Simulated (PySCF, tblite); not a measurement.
Q: What does the GFN2-xTB structure of `C/C=C\[PH+]1CCC(=O)CC1` look like in three dimensions? (Charge +1.)

A: 
```xyz
24
C8H14OP angstrom
C      3.254   -0.369   -0.792
C      2.895    0.788    0.049
C      1.694    1.026    0.584
P      0.269   -0.028    0.381
C     -0.538    0.076   -1.245
C     -1.869   -0.685   -1.204
C     -2.785   -0.128   -0.120
O     -3.794    0.463   -0.367
C     -2.293   -0.365    1.302
C     -1.010    0.430    1.579
H      4.091   -0.906   -0.344
H      2.415   -1.053   -0.929
H      3.597   -0.022   -1.766
H      3.692    1.497    0.240
H      1.507    1.903    1.191
H      0.560   -1.361    0.605
H      0.118   -0.325   -2.023
H     -0.706    1.137   -1.463
H     -1.696   -1.748   -1.019
H     -2.373   -0.581   -2.167
H     -3.073   -0.045    1.995
H     -2.119   -1.434    1.449
H     -0.648    0.245    2.595
H     -1.200    1.505    1.477
```

Any rigid rotation of these coordinates is as good. Atoms count from 1 in this order. The 6-membered ring P4–C5–C6–C7–C9–C10 has internal angles of 105.3° to 114.4° (sum 661°, against 720° for a flat polygon); it is puckered, 0.26 Å rms from its mean plane, widest ring torsion 67°. The C–C distances run from 1.335 Å (C2=C3, drawn double) to 1.534 Å (C9–C10, drawn single), a spread of 0.199 Å. C7 (ketone carbonyl carbon) is planar (angles 122.8°, 122.8° and 114.4°, sum 360.0°, 0.01 Å off the plane of its three neighbours). Of the pairs four or more bonds apart, P4···H12 is among the closest relative to their van der Waals radii: 2.72 Å, 91 % of the sum of Bondi's values.

Bonds between heavy atoms (Å): C1–C2 1.475, C2=C3 1.335, C3–P4 1.784, P4–C5 1.818, C5–C6 1.534, C6–C7 1.525, C7=O8 1.195, C7–C9 1.524, C9–C10 1.534, P4–C10 1.811.

Structure optimised with GFN2-xTB, isolated species.

Point group: C1 (no symmetry element, even within 0.4 Å). Its GFN2-xTB frequencies are all real (lowest 45 cm⁻¹). Torsions: C2–C3–P4–C5 -75°, C3–P4–C5–C6 -170°, P4–C5–C6–C7 58°, C5–C6–C7–O8 111°, C6–C7–C9–C10 67°.

One conformer stands for the species.

The numbers are calculated, not measured.

Run time: one of the runs behind this, the PBE0/pcSseg-1 NMR shielding run (24 atoms in its input), needed 50 s (wall time) on one thread (processor not recorded).
